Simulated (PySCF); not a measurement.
PySCF input file for Ga(H)2(OH)(SH2) (GaH5OS), SMILES S.[GaH2][OH] (of its parts, which are bonded in the computed structure), neutral, multiplicity 1, IEF-PCM-M06-2X/def2-SVP. Geometry: B3LYP-D3(BJ)/def2-SVP.

```python
import numpy as np
from pyscf import gto, scf, dft
from pyscf.solvent import pcm

mol = gto.M(
    atom='''
    Ga    0.70236227    0.53447413    0.03755529
    H     1.06817460    0.83607136    1.53561356
    H     1.62299414   -0.05301810   -1.08412197
    O    -0.77940759    1.36980689   -0.63674048
    H    -1.18471220    1.99571957   -0.02328121
    S    -0.92238086   -1.71183896    0.29176198
    H    -1.71120941   -0.73966845   -0.23634253
    H    -0.57512327   -2.17683436   -0.93034955
    ''',
    basis='def2-SVP',
    charge=0,
    spin=0,
    max_memory=1600,
    verbose=3,
)
mf = dft.RKS(mol, xc='m06-2x').density_fit(auxbasis='def2-universal-jkfit')
mf.grids.level = 4
mf.conv_tol = 1e-9
mf.max_cycle = 100
mf.kernel()
res = {}
for name, eps in {'water': 78.355, 'ethanol': 24.852, 'acetonitrile': 35.688}.items():
    s = mf.PCM()
    s.with_solvent.method, s.with_solvent.eps, s.with_solvent.lebedev_order = 'IEF-PCM', eps, 29
    s.kernel(mf.make_rdm1())
    res[name] = (s.e_tot, eps, s.dip_moment(), s.mo_energy, s.converged)
    print(f'{name}: electrostatic solvation free energy {(s.e_tot - mf.e_tot) * 627.509474:.3f} kcal/mol')
```

Log of the run:

```
converged SCF energy = -2400.80282001075

WARN: PCM is an experimental feature. It is still in testing.
Features and APIs may be changed in the future.

converged SCF energy = -2400.81468346575
Dipole moment(X, Y, Z, Debye): -1.36230, -1.34791,  0.46287
water: electrostatic solvation free energy -7.444 kcal/mol

WARN: PCM is an experimental feature. It is still in testing.
Features and APIs may be changed in the future.

converged SCF energy = -2400.81416615263
Dipole moment(X, Y, Z, Debye): -1.34999, -1.34369,  0.46088
ethanol: electrostatic solvation free energy -7.120 kcal/mol

WARN: PCM is an experimental feature. It is still in testing.
Features and APIs may be changed in the future.

converged SCF energy = -2400.81439397343
Dipole moment(X, Y, Z, Debye): -1.35539, -1.34559,  0.46173
acetonitrile: electrostatic solvation free energy -7.263 kcal/mol
```

The run converged.

Cost: roughly 40 core-seconds.
